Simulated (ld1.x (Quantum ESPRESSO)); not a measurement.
Pseudopotential generation for hafnium (Hf): TM, revPBE, scalar-relativistic.

* Element: hafnium
* Generator: ld1.x (Quantum ESPRESSO) 7.5
* Type: norm-conserving Troullier–Martins (Kleinman–Bylander form)
* Functional: revPBE
* Relativity: scalar-relativistic
* Frozen core: [Kr] 4d10 4f14
* Valence charge: 12
* Reference configuration: 5s2 5p6 5d2 6s1.5 6p0 (charge +0.5)
* Partial waves: 5s (bound): rc 1.90 bohr; 5p (bound): rc 2.10 bohr; 5d (bound): rc 2.50 bohr
* Local potential: the d channel
* Core correction: Bessel-smoothed model core inside 1.45 bohr

Occupied shells without a wave of their own: 6s. They enter only through the test configuration that unscreens the potential, and ld1.x also counts them in the model core charge.

All-electron outer shells of the reference configuration (revPBE, scalar-relativistic, ld1.x):

| shell | level (eV) | outermost node (bohr) | outermost maximum (bohr) |
| --- | --- | --- | --- |
| 5s | -70.28 | 0.55 | 1.01 |
| 5p | -38.85 | 0.60 | 1.16 |
| 4f | -20.09 | – | 0.45 |
| 6s | -7.88 | 1.36 | 2.85 |
| 5d | -5.75 | 0.67 | 1.67 |
| 6p | -3.73 | 1.65 | 3.80 |

(1) Estimate the cutoffs (Ry, on a coarse ladder) from which the occupation-weighted sum of valence levels, in a spherical-Bessel basis at the reference potential, stays within 10 and 1 mRy of its value at 400 Ry.

(2) Does the potential have ghost states?

(3) Which valence shell sets the plane-wave cutoff?

(4) Tests: 5s2 5p6 5d2 6s2 6p0; 5s2 5p6 5d2 6s1 6p0; 5s2 5p6 5d2 6s0 6p0; 5s1 5p6 5d2 6s2 6p0; 5s2 5p6 5d2 6s0 6p1; 5s2 5p6 5d2 6s0 6p2; 5s2 5p6 5d1 6s2 6p0. Which has the largest error in its energy relative to the reference configuration, and how large is it?

Results:

(1) 30 Ry and 50 Ry.

(2) No extra level below or beside the all-electron valence levels (s, p, d, f tested).

(3) 5s: its level needs 45 Ry to come within 1 mRy, against 30 Ry for 6s.

(4) 5s2 5p6 5d2 6s0 6p1, with +1017 meV (all-electron minus pseudo) on +9.32 eV.

ld1.x takes every shell without a wave as core, so the model core holds the 6s electrons as well and exchange and correlation see them twice. This cancels in the reference configuration, but the file is broken for other ones, and its errors say nothing about a proper core correction.

Time and hardware: the calculation behind this needed 1.7 s (wall time) on one thread (processor not recorded).
